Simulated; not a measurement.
Species: Es XCI. Configuration: [He] 2s2 2p5.

Method: scalar-relativistic Kohn-Sham, PBE, spin-unpolarised, spherical densities, finite nucleus; Fermi nuclear charge, rms radius 5.85 fm (estimated from 0.836 A^(1/3) + 0.57 fm); computed with a radial shooting solver on a logarithmic mesh with Libxc functionals.

Energy parts (hartree):
| part | energy |
|---|---|
| total | -20360.1301 |
| kinetic | 26815.7205 |
| electron-nucleus | -47975.0070 |
| Hartree | 984.6553 |
| exchange-correlation | -185.4988 |

Orbitals (lengths in bohr, moments of r in powers of bohr; <r^-3> diverges for s and p1/2):
| orbital | occ. | eigenvalue (hartree) | <r^-3> | <r^2> | <r> |
|---|---|---|---|---|---|
| 1s | 2 | -5492.084 | - | 0.0002107 | 0.01218 |
| 2s | 2 | -1340.321 | - | 0.003023 | 0.05036 |
| 2p | 5 | -1152.746 | 68250 | 0.002778 | 0.04765 |

The highest occupied level is 2p at -31368 eV. The density falls to 0.001 e/bohr^3 at r = 0.23 bohr.

Timing: the calculation behind this took 0.06 s (wall time) on one thread (processor not recorded).
